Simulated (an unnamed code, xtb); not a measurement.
Molecule: ZrH4, net charge -1, doublet state. The spin state was set by rule; other spins were not relaxed. SMILES: [ZrH4-]

Atoms: Zr1, H2, H3, H4, H5. Bonds: Zr1-H2, Zr1-H3, Zr1-H4, Zr1-H5.

Optimised bond lengths (Å) and angles (degrees) at several levels: GFN-FF with xtb; SVWN5/def2-TZVP with the unnamed code; r2SCAN/def2-TZVP with the unnamed code; B3LYP-D3(BJ)/def2-TZVP with the unnamed code; PBE0/def2-TZVP with the unnamed code; wB97X-V/def2-TZVP with the unnamed code; MP2/def2-TZVP with the unnamed code. All other levels were started from the B3LYP-D3(BJ) geometry, of D2d symmetry. GFN-FF shortened the bonds but left the angles at their starting values, so its angles are no independent prediction.

```
coordinate  GFN-FF  SVWN5/def2-TZVP  r2SCAN/def2-TZVP  B3LYP-D3(BJ)/def2-TZVP  PBE0/def2-TZVP  wB97X-V/def2-TZVP  MP2/def2-TZVP
----------  ------  ---------------  ----------------  ----------------------  --------------  -----------------  -------------
Zr1-H2       1.735                ?             1.936                   1.941           1.936              1.947          1.953
H2-Zr1-H3    121.8                ?             123.6                   121.8           120.9              119.7          124.2
H2-Zr1-H4    103.7                ?             102.9                   103.7           104.1              104.6          102.6
```

Q: What belongs in the gaps?

A: 
- Zr1-H2, SVWN5/def2-TZVP: 1.924
- H2-Zr1-H3, SVWN5/def2-TZVP: 119.1
- H2-Zr1-H4, SVWN5/def2-TZVP: 104.9
